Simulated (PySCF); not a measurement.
Po²⁺ (polonium, charge +2) across methods

[Xe] 4f14 5d10 6s1 6p3, high-spin 5S determinant (an excited configuration). All numbers are calculated (PySCF 2.14, scalar relativity by spin-free X2C-1e, in x2c-TZVPPall (11s7p6d3f, 83 functions)).

| method | E (hartree) | mean ε 5d β (eV) | mean ε 6s α (eV) | mean ε 6p α (eV) | Σ⟨r²⟩ (bohr²) | ⟨S²⟩ |
| --- | --- | --- | --- | --- | --- | --- |
| PBE0 | -22196.23 | -54.936 | -38.223 | -24.493 | 53.79 | 6.003 |
| PBE | -22196.52 | -52.268 | -36.027 | -23.187 | 53.89 | 6.002 |
| LDA | -22183.30 | -52.455 | -36.223 | -23.289 | 53.84 | 6.002 |
| revPBE | -22197.11 | -52.221 | -35.988 | -23.165 | 53.85 | 6.002 |
| r2SCAN | -22196.46 | -53.013 | -36.950 | -23.668 | 53.70 | 6.005 |
| wB97M-V | -22195.15 | -57.581 | -40.975 | -26.760 | 53.93 | 6.003 |
| UHF | -22190.32698 | -61.645 | -43.844 | -27.727 | 54.10 | 6.007 |
| r2SCANh | -22196.36 | -53.994 | -37.735 | -24.137 | 53.68 | 6.005 |

Spin-orbit coupling, which splits the p, d and f shells strongly at this Z, is absent. Spin-orbit coupling is strong in this species (close to jj coupling), so the high-spin LS determinant is a model state, not a physical level.
